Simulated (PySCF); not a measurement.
Geometry (Å), atoms numbered from 1 in this order:
```xyz
21

Cu   -0.567   -0.856    0.175
O     1.338   -0.487   -0.260
C     1.817    0.657   -0.399
C     3.327    0.711   -0.701
F     3.827   -0.498   -0.890
F     3.981    1.282    0.315
F     3.568    1.440   -1.794
C     1.164    1.893   -0.300
C    -0.199    1.998    0.014
C    -0.759    3.428    0.120
F    -2.072    3.425    0.279
F    -0.472    4.136   -0.976
F    -0.213    4.063    1.162
O    -1.016    1.081    0.235
H     1.736    2.805   -0.468
C    -1.525   -2.392    0.391
N    -2.129   -3.384    0.506
C    -2.853   -4.581    0.640
H    -3.748   -4.415    1.257
H    -2.226   -5.349    1.115
H    -3.164   -4.940   -0.352
```

[PySCF 2.14.0 with density-fitted response routines: coordinates at the PBE0-D3(BJ)/def2-SVP level; B3LYP/pcSseg-1 (pcSseg-2 on Cu) with gauge-including orbitals; isolated molecule; single conformer; relativity neglected; averaged over atoms made equivalent by symmetry, fast rotation or ring inversion]

Chemical shifts δ = σref − σ; ¹³C and ¹H against TMS; ¹⁷O vs H2O; ¹⁹F vs CFCl3; ¹⁵N vs NH3, all at this level.

```tsv
atoms	nucleus	count	δ (ppm)
C8	¹³C	1	95.5
H15	¹H	1	5.74
H19/H20/H21	¹H	3	?
F5/F6/F7/F11/F12/F13	¹⁹F	6	-90.2
C16	¹³C	1	?
C18	¹³C	1	26.3
O2/O14	¹⁷O	2	369.5
N17	¹⁵N	1	173.1
C4/C10	¹³C	2	?
C3/C9	¹³C	2	184.6
```

Problem. Complete the table.

Solution. 
- C16: 148.3 ppm, carbon bonded to Cu, N
- C4/C10: 125.9 ppm, carbon bonded to C, 3 F
- H19/H20/H21: 3.40 ppm, hydrogen on a carbon bonded to N

Shifts are as computed, not scaled to solution data. Of 1313 compounds with measured shifts, 239 miss one by over three times the rms of a fit or turn the order of signals round; such compounds aren't used in these exercises. The averaged F atoms aren't alike in the static structure (σ from 253 to 276 ppm); the average presumes fast exchange among these sites. Unscaled 19F shifts against computed CFCl3 carry errors that often reach 10 to 50 ppm. Unscaled 17O shifts of doubly bonded oxygen tend to come out too high, by tens of ppm or more. Experimental scales use liquid or dissolved standards, which lie at an offset from isolated NH3 (liquid NH3: subtract about 20 ppm) and H2O (liquid H2O: subtract about 36 ppm). Unscaled 15N shifts of sp2 nitrogen come out 20 to 40 ppm too high even then.

Time and hardware: the B3LYP/pcSseg-1 Cu:pcSseg-2 NMR shielding run behind this (21 atoms in its input) took 86 s of wall time on 2 threads of Intel Xeon 6975P-C, with a peak memory of 3.5 GiB. The host was shared with other jobs, which can slow a run.
